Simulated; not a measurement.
Reaction (isomerisation): `C[SiH]([SiH3])BN` → `B[SiH2][SiH](C)N`

Gas-phase electronic energies from the program, PBE0-D4/def2-TZVP geometries. CBS: MP2 limit from def2 TZ/QZ plus the TZ coupled-cluster correction, frozen cores. Functionals use def2-TZVPP. Each species was taken in one conformer, which may not be the lowest.

| species | PBE-D4 energy (Eh) |
| --- | --- |
| `C[SiH]([SiH3])BN` | -702.34573 |
| `B[SiH2][SiH](C)N` | -702.30428 |

Work out ΔE.

ΔE = (-702.30428) − (-702.34573) = 0.04145 Eh = +108.8 kJ/mol. CCSD(T)/CBS gives +101.3 kJ/mol.

Largest T1 diagnostic among the species: 0.014.

In def2-TZVPP, CCSD(T) changes the Hartree–Fock value by +9.6 kJ/mol (the triples alone add +1.9 kJ/mol) and MP2 changes it by +9.1 kJ/mol.

Wall-clock times of runs on species here: CCSD(T)/def2-TZVPP single point (2 runs), 4.3 to 16 min each. They ran on 4 threads of AMD EPYC 9R45 or Arm Neoverse V2. Shared hosts; development build.
